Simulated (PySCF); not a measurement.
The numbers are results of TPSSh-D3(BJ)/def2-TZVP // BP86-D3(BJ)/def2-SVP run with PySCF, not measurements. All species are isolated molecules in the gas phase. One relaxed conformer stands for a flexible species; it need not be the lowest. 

Reference species: [Hf(Cl)4] (neutral, multiplicity 1).

The mean distance from the central atom to its bonded neighbours comes out as 2.338 Å, the LUMO comes out as -2.68 eV and the HOMO–LUMO gap comes out as 6.31 eV.

Changed species: [Hf(Cl)(OCH3)3] (3 of 4 Cl replaced by OCH3; the reference has 0 of 4 Cl replaced by OCH3).

Question: What does the change do to the mean distance from the central atom to its bonded neighbours, LUMO and HOMO–LUMO gap?

Answer: the mean distance from the central atom to its bonded neighbours decreases by 0.290 Å, to 2.048 Å; the LUMO increases by 2.48 eV, to -0.20 eV; the HOMO–LUMO gap rises by 0.66 eV, to 6.97 eV.
